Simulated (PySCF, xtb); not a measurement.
C3H7BO2, SMILES CB1OC[C@H]1O.

Geometry optimised at B3LYP-D3(BJ)/def2-SVP. The structure was generated by enumeration; whether it is a known compound was not checked. One conformer was computed; it need not be the lowest.

The numbers are results of C-PCM-M06-2X/def2-SVP (PySCF 2.14.0), not measurements.

The values are the electrostatic part of the solvation free energy, E(continuum) − E(gas) at the gas-phase geometry, in a cavity of scaled van der Waals radii (PySCF's table); cavitation and dispersion terms are not included. In vacuum the orbital gap is 10.08 eV. The dipole moment in vacuum is 2.23 D.

Problem. Estimate the values in water (ε = 78.36), methanol (ε = 32.61), N,N-dimethylformamide (ε = 37.22). (The exact figures need the calculation; the answer reports its results.)

Solution. 
```tsv
solvent	ε	ΔG(elec) (kcal/mol)	dipole (D)	gap (eV)
water	78.36	-6.4	2.85	10.05
methanol	32.61	-6.2	2.83	10.05
N,N-dimethylformamide	37.22	-6.3	2.84	10.05
```

For comparison, GFN2-xTB/ALPB(water) (xtb, at the GFN2-xTB geometry, all terms of that model) gives -4.6 kcal/mol.
